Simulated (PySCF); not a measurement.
Ligand exchange on a metal centre used in film growth or etching (W NH2-CH3). Gas-phase values, no solvent. One relaxed conformer stands for each flexible species; it need not be the lowest. In the def2 sets, heavy atoms carry core potentials. Quantity: redistribution energy (mixed species minus the weighted end members). Level 1: PBE-D3(BJ)/def2-TZVP // r2SCAN-D4/def2-SVP (PySCF). Level 2: B3LYP-D3(BJ)/def2-TZVP // r2SCAN-D4/def2-SVP (PySCF). B3LYP has the VWN-RPA correlation part, as in Gaussian.

```
case                                         level 1 (kcal/mol)  level 2 (kcal/mol)
-------------------------------------------  ------------------  ------------------
2 of 6 NH2 replaced by CH3: [W(NH2)4(CH3)2]                -5.5                -6.5
3 of 6 NH2 replaced by CH3: [W(NH2)3(CH3)3]                -5.3            withheld
1 of 6 NH2 replaced by CH3: [W(NH2)5(CH3)]                 -3.2                -3.9
4 of 6 NH2 replaced by CH3: [W(NH2)2(CH3)4]                -0.8                -1.5
5 of 6 NH2 replaced by CH3: [W(NH2)(CH3)5]                  2.9                 2.4
```

Question: Fit level 2 = a + b·x to the 4 complete rows by least squares, with x = level 1 in kcal/mol. Give a, b and the rms residual, and predict the withheld value.

Answer: Means of the 4 rows: x̄ = -1.65, ȳ = -2.375 kcal/mol. Σ(x − x̄)² = 38.65 and Σ(x − x̄)(y − ȳ) = 40.715, so b = 1.053 and a = ȳ − b·x̄ = -0.64 kcal/mol. The rms residual is 0.07 kcal/mol. At x = -5.3 the line gives -6.2 kcal/mol. The run for 3 of 6 NH2 replaced by CH3: [W(NH2)3(CH3)3] gave -6.6 kcal/mol, so the line is off by 0.4 kcal/mol, more than twice the rms residual.

Codes: PySCF.
